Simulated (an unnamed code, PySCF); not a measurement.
System: CCl2, net charge 0, triplet state. 
Coordinates optimised at B3LYP-D3(BJ)/def2-TZVP (unnamed code):
```xyz
3

C      0.0044    -0.0137    -0.6156
Cl     1.5088     0.0245     0.1190
Cl    -1.5103    -0.0197     0.0982
```
Charge 0, spin multiplicity 3.

Property: vertical electron affinity (to the doublet state of charge -1; a negative value means that the extra electron is unbound and the number depends on the basis; each state is the SCF solution reached for its spin), in eV. Frozen core in correlated methods unless marked; unrestricted references for open shells; no spin-orbit coupling. No relativistic terms. Rows without aug- sets lack part of the diffuse shells that anions need, so they hang on the basis. CBS(X,Y): correlation extrapolated as X^-3; Hartree-Fock from the larger set. The bracket is a focal-point correction in the basis named.

```
level                                                                      program  vertical electron affinity (eV)
-------------------------------------------------------------------------  -------  -------------------------------
HF/aug-cc-pV(T+d)Z                                                         unnamed                             0.01
HF/aug-cc-pV(Q+d)Z                                                         unnamed                             0.01
SVWN5/def2-TZVPD                                                           unnamed                             1.57
PBE/def2-TZVPD                                                             unnamed                                …
B3LYP/def2-TZVPD                                                           unnamed                             1.43
BHLYP/def2-TZVPD                                                           unnamed                                …
M06-2X/def2-TZVPD                                                            PySCF                             1.36
CAM-B3LYP/def2-TZVPD                                                       unnamed                             1.40
wB97X/def2-TZVPD                                                           unnamed                             1.32
B2PLYP/def2-TZVPD                                                          unnamed                                …
MP2/aug-cc-pV(D+d)Z                                                        unnamed                             1.22
MP2/aug-cc-pV(T+d)Z                                                        unnamed                             1.40
RI-MP2/aug-cc-pV(T+d)Z                                                     unnamed                             1.40
RI-MP2/aug-cc-pV(Q+d)Z                                                     unnamed                             1.48
RI-MP2/CBS(aug-cc-pV(T+d)Z,aug-cc-pV(Q+d)Z)                                unnamed                                …
SCS-MP2/aug-cc-pV(D+d)Z                                                    unnamed                             1.20
CCSD/aug-cc-pV(D+d)Z                                                       unnamed                             1.11
CCSD/aug-cc-pV(T+d)Z                                                       unnamed                             1.24
CCSD(T)/aug-cc-pV(D+d)Z                                                    unnamed                                …
RI-MP2/CBS(aug-cc-pV(T+d)Z,aug-cc-pV(Q+d)Z)+[CCSD(T)-MP2]/aug-cc-pV(D+d)Z  unnamed                             1.50
RI-MP2/CBS(aug-cc-pV(T+d)Z,aug-cc-pV(Q+d)Z)+[CCSD(T)-MP2]/aug-cc-pV(T+d)Z  unnamed                             1.48
```

### Question
What belongs in the gaps?

### Answer

- PBE/def2-TZVPD, vertical electron affinity (eV): 1.37
- BHLYP/def2-TZVPD, vertical electron affinity (eV): 1.21
- B2PLYP/def2-TZVPD, vertical electron affinity (eV): 1.33
- RI-MP2/CBS(aug-cc-pV(T+d)Z,aug-cc-pV(Q+d)Z), vertical electron affinity (eV): 1.54
- CCSD(T)/aug-cc-pV(D+d)Z, vertical electron affinity (eV): 1.17
